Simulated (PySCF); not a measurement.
Can point charges reproduce the dipole moment of `[SiH3]S[Si@H]1C(C)(C)CN1`?

Coordinates (GFN2-xTB, Å) and charges (e) from the PBE0/pcSseg-1 density (PySCF):

```csv
atom,x,y,z,Mulliken,IAO,Hirshfeld,ESP-fitted
C1,-2.239,0.981,0.703,-0.1428,-0.4117,-0.1215,-0.6358
C2,-1.219,0.086,0.024,-0.7837,-0.1960,-0.0536,+0.4985
C3,-1.574,-0.120,-1.440,-0.1354,-0.4110,-0.1224,-0.5032
C4,-0.993,-1.247,0.761,+0.1209,-0.1371,-0.0268,-0.0886
N5,0.456,-1.150,0.872,-0.6220,-0.6844,-0.2530,-0.6325
Si6,0.618,0.486,0.391,+0.8532,+0.9074,+0.3519,+0.3358
S7,1.974,0.835,-1.237,-0.5325,-0.4443,-0.1814,-0.3782
Si8,3.814,0.264,-0.317,+0.4412,+0.5508,+0.2979,+0.3739
H9,-2.267,1.957,0.224,+0.1141,+0.1387,+0.0405,+0.1526
H10,-1.994,1.123,1.753,+0.1077,+0.1337,+0.0377,+0.1468
H11,-3.235,0.541,0.640,+0.1089,+0.1335,+0.0379,+0.1403
H12,-2.558,-0.580,-1.533,+0.1064,+0.1318,+0.0372,+0.1070
H13,-0.842,-0.760,-1.926,+0.1231,+0.1438,+0.0358,+0.1205
H14,-1.588,0.834,-1.964,+0.1157,+0.1387,+0.0383,+0.1405
H15,-1.298,-2.131,0.197,+0.1136,+0.1260,+0.0349,+0.0677
H16,-1.483,-1.267,1.740,+0.1012,+0.1178,+0.0328,+0.0649
H17,0.972,-1.809,1.432,+0.1667,+0.2510,+0.1110,+0.3428
H18,0.884,1.506,1.409,-0.0712,-0.1503,-0.0851,-0.0755
H19,3.784,-1.161,-0.010,-0.0612,-0.1212,-0.0732,-0.0740
H20,3.970,1.035,0.911,-0.0641,-0.1206,-0.0740,-0.0680
H21,4.810,0.594,-1.320,-0.0598,-0.0964,-0.0646,-0.0355
```

Q: Form Σ q r in debye for every column and set it beside the full dipole.

A: The full density gives (-0.16, -1.00, 1.70) D, 1.98 D in size; dipole vectors point from the negative to the positive end.

| scheme | μx | μy | μz | size (D) | share of the full size (%) | angle to the full dipole (°) |
| --- | --- | --- | --- | --- | --- | --- |
| Mulliken | -0.55 | -0.03 | 2.37 | 2.43 | 123 | 30 |
| IAO | 0.46 | 0.41 | 1.55 | 1.67 | 84 | 49 |
| Hirshfeld | 0.09 | -0.17 | 0.65 | 0.68 | 34 | 20 |
| ESP-fitted | -0.17 | -0.96 | 1.71 | 1.97 | 100 | 1 |

Q: Which set comes closest?

A: Length of the difference vector: ESP-fitted 0.04 D, Mulliken 1.24 D, Hirshfeld 1.35 D, IAO 1.55 D. Closest: ESP-fitted. The schemes that divide the density aren't constrained to reproduce the dipole.

Q: What is left for the Hirshfeld atoms' own dipoles?

A: The Hirshfeld atoms' densities add up to the full density, so μ = Σ q r + Σ (atomic dipoles). The atomic dipoles sum to (-0.16, -1.00, 1.70) − (0.09, -0.17, 0.65) = (-0.25, -0.83, 1.05) D, 1.35 D in size.

Q: With the origin at the mean of the coordinates, (0.000, 0.001, 0.062) Å, which are the largest single terms, by size, of the ESP-fitted dipole along the direction of the full one?

A: N5 -3.76, H17 +3.31, S7 +3.09, C3 +2.66, Si8 -1.39 D; all 21 atoms together +1.97 D. The single terms depend on the origin, their sum doesn't.

Q: Give the size of the full dipole in other units.

A: 1.98 D = 0.777 au = 0.411 e·Å = 6.59 × 10⁻³⁰ C·m.

Isolated species at its GFN2-xTB geometry (one conformer only).

The values belong to the conformer `[CH3:1][C:2]1([CH3:3])[CH2:4][NH:5][Si@H:6]1[S:7][SiH3:8]`: N5–Si6–S7–Si8 -65°.

The PBE0/pcSseg-1 NMR shielding run behind this (21 atoms in its input) took 78 s on one thread of Arm Neoverse N1, with a peak memory of 1.1 GiB. The host was shared, so the time is rough.
